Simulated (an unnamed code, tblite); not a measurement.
Species of one formula, C2H7Sb (singlet), each relaxed with PBE0-D4/def2-SVP in the unnamed code.

In the def2 sets Sb takes a core potential; there is no spin–orbit coupling. The xTB rows come from tblite. Correlated methods freeze 6 core orbitals; core or outer-core shells of Sb are correlated, in sets that lack core-valence functions.

Other spin states weren't relaxed.

A:

```xyz
10

C    -0.078   -0.979    1.285
C    -0.364    1.052   -1.172
Sb    0.466   -0.926   -0.820
H    -1.161   -1.150    1.369
H     0.181   -0.032    1.778
H     0.448   -1.806    1.782
H     0.000    1.439   -2.135
H    -0.078    1.744   -0.369
H    -1.460    0.976   -1.217
H     2.046   -0.319   -0.502
```

B:

Cartesian coordinates in Å:
```
C 0.380 -0.226 -0.394
C 0.592 1.203 0.074
Sb -1.696 -0.885 -0.151
H -1.316 -2.547 -0.368
H -1.552 -1.037 1.556
H 0.610 -0.333 -1.465
H 1.022 -0.932 0.152
H 1.633 1.527 -0.092
H -0.058 1.914 -0.461
H 0.385 1.316 1.150
```

Problem. Estimate which lies lowest at each level, and how far above it the others are (kJ/mol).

Solution. 
| level | A | B |
| --- | --- | --- |
| GFN1-xTB | 22.4 | 0.0 |
| GFN2-xTB | 1.3 | 0.0 |
| HF/def2-TZVP | 0.0 | 22.6 |
| PBE-D4/def2-SVP | 0.0 | 15.0 |
| PBE-D4/def2-TZVP | 0.0 | 25.6 |
| r2SCAN-D4/def2-TZVP | 0.0 | 27.3 |
| B97M-V/def2-TZVP | 0.0 | 22.4 |
| PBE0-D4/def2-SVP | 0.0 | 14.4 |
| PBE0-D4/def2-TZVP | 0.0 | 24.3 |
| r2SCAN0-D4/def2-TZVP | 0.0 | 25.4 |
| B2PLYP/def2-TZVP | 0.0 | 28.2 |
| RPA@PBE/def2-TZVP | 0.0 | 27.1 |
| MP2/def2-TZVP | 0.0 | 32.3 |
| CCSD/def2-TZVP | 0.0 | 27.3 |
| CCSD(T)/def2-TZVP | 0.0 | 28.2 |
Point groups (tolerance 0.1 Å): A Cs, B not assigned. From def2-SVP to def2-TZVP the PBE0 values move by up to 9.8 kJ/mol, so results in the small set are rough.

Run times (inputs of 10 atoms), wall time on Arm Neoverse V2: PBE-D4/def2-TZVP single point in the unnamed code (2 runs), 2.1 s each on 2 threads; r2SCAN-D4/def2-TZVP single point in the unnamed code (2 runs), 3.3 to 3.7 s each on 2 threads; CCSD(T)/def2-TZVP single point in the unnamed code (2 runs), 40 s each on 2 threads. The times give a sense of scale, and aren't a controlled comparison. The hosts were shared, and the unnamed code was a development build.
